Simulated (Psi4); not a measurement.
Intended: Br$_{4}$Ta (SMILES [Br][Ta+]([Br])([Br])[Br]), charge +1, singlet, geometry from GFN2-xTB (such geometries of metal compounds can be far from the true shape) (the multiplicity is a formal guess) (core potentials on Ta), HF/def2-SV(P) run with Psi4.

Input for Psi4:
```
memory 2 GB

molecule mol {
1 3
Ta    0.000000    0.000000   -0.000000
Br    1.897817   -0.590202   -1.312608
Br    0.663194    0.289880    2.269169
Br   -0.931896    2.032515   -0.820632
Br   -1.629115   -1.732193   -0.135929
}

set {
  basis def2-sv(p)
  reference uhf
}

energy('scf')
print_variables()
```

It wrote (shortened):

```
   => Loading Basis Set <=

    Name: DEF2-SV(P)
    Role: ORBITAL
    Keyword: BASIS

    !!!  WARNING: ECP capability is in beta. Please check occupations closely.  !!!

         ---------------------------------------------------------
                                   SCF
               by Justin Turney, Rob Parrish, Andy Simmonett
                          and Daniel G. A. Smith
                              UHF Reference
         ---------------------------------------------------------

  ==> Geometry <==

    Molecular point group: c1
    Full point group: C1

    Geometry (in Angstrom), charge = 1, multiplicity = 3:

       Center              X                  Y                   Z               Mass
    ------------   -----------------  -----------------  -----------------  -----------------
         TA          -0.000000000000     0.000000000000    -0.000000000000   180.947995800000
         BR           1.897817000000    -0.590202000000    -1.312608000000    78.918337600000
         BR           0.663194000000     0.289880000000     2.269169000000    78.918337600000
         BR          -0.931896000000     2.032515000000    -0.820632000000    78.918337600000
         BR          -1.629115000000    -1.732193000000    -0.135929000000    78.918337600000

  Running in c1 symmetry.

  Rotational constants: A =      0.01412  B =      0.01412  C =      0.01412 [cm^-1]
  Rotational constants: A =    423.31045  B =    423.31030  C =    423.31027 [MHz]
  Nuclear repulsion = 1404.354632495325632

  Charge       = 1
  Multiplicity = 3
  Electrons    = 152
  Nalpha       = 77
  Nbeta        = 75

  ==> Algorithm <==

  SCF Algorithm Type is DF.
  DIIS enabled.
  MOM disabled.
  Fractional occupation disabled.
  Guess Type is SAD.
  Energy threshold   = 1.00e-06
  Density threshold  = 1.00e-06
  Integral threshold = 1.00e-12

  ==> Primary Basis <==

  Basis Set: DEF2-SV(P)
    Blend: DEF2-SV(P)
    Number of shells: 59
    Number of basis functions: 153
    Number of Cartesian functions: 167
    Spherical Harmonics?: true
    Max angular momentum: 2

  Core potential: DEF2-SV(P)
    Number of shells: 4
    Number of ECP primitives: 10
    Number of ECP core electrons: 60
    Max angular momentum: 3

   => Loading Basis Set <=

    Name: (DEF2-SV(P) AUX)
    Role: JKFIT
    Keyword: DF_BASIS_SCF

  ==> Integral Setup <==

  SCF_SUBTYPE=INCORE selected. In-core MEM_DF algorithm will be used.
  Using in-core AOs.

[...]
   @DF-UHF iter  78: -10344.60011058438431    2.10503e-06   1.19292e-06 DIIS
   @DF-UHF iter  79: -10344.60011005655360    5.27831e-07   6.31663e-07 DIIS
  Energy and wave function converged.

  ==> Post-Iterations <==

   @Spin Contamination Metric:   1.071375398E-01
   @S^2 Expected:                2.000000000E+00
   @S^2 Observed:                2.107137540E+00
   @S   Expected:                1.000000000E+00
   @S   Observed:                1.000000000E+00

    Orbital Energies [Eh]
    ---------------------

    Alpha Occupied:

[...]
    Alpha Virtual:

[...]
     153A    642.682782

    Beta Occupied:

[...]
    Beta Virtual:

[...]
    Final Occupation by Irrep:
              A
    DOCC [    75 ]
    SOCC [     2 ]
    NA   [    77 ]
    NB   [    75 ]

  @DF-UHF Final Energy: -10344.60011005655360

   => Energetics <=

    Nuclear Repulsion Energy =           1404.3546324953256317
    One-Electron Energy =              -17198.0530381766875507
    Two-Electron Energy =                5449.0982956248080882
    Total Energy =                     -10344.6001100565536035

  UHF NO Occupations:
  HONO-2 :   75  A 1.9526593
  HONO-1 :   76  A 1.0000000
  HONO-0 :   77  A 1.0000000
  LUNO+0 :   78  A 0.0473407
  LUNO+1 :   79  A 0.0018819
  LUNO+2 :   80  A 0.0012511
  LUNO+3 :   81  A 0.0011728

Computation Completed

Properties will be evaluated at   0.000000,   0.000000,   0.000000 [a0]

Properties computed using the SCF density matrix

 Multipole Moments:

 ------------------------------------------------------------------------------------
     Multipole            Electronic (a.u.)      Nuclear  (a.u.)        Total (a.u.)
 ------------------------------------------------------------------------------------

 L = 1.  Multiply by 2.5417464519 to convert [e a0] to [Debye]
 Dipole X            :         -1.3313300            0.0000000           -1.3313300
 Dipole Y            :          0.1545856           -0.0000000            0.1545856
 Dipole Z            :         -0.4971409            0.0000000           -0.4971409
 Magnitude           :                                                    1.4295053

 ------------------------------------------------------------------------------------

  Variable Map:
  ----------------------------------------------------------------------------
[...]
  Array Variable Map:
  ----------------------------------------------------------------------------
[...]
[...]
```

Task: Find the mistake and give the fix.

Result: The multiplicity was typed as 3. The run ends without an error, but with the wrong result: -10344.60011 Eh against -10344.71873 Eh for the correct input (74.4 kcal/mol). Mend: 1 1.
```diff
 molecule mol {
-1 3
+1 1
   basis def2-sv(p)
-  reference uhf
+  reference rhf
 }
```
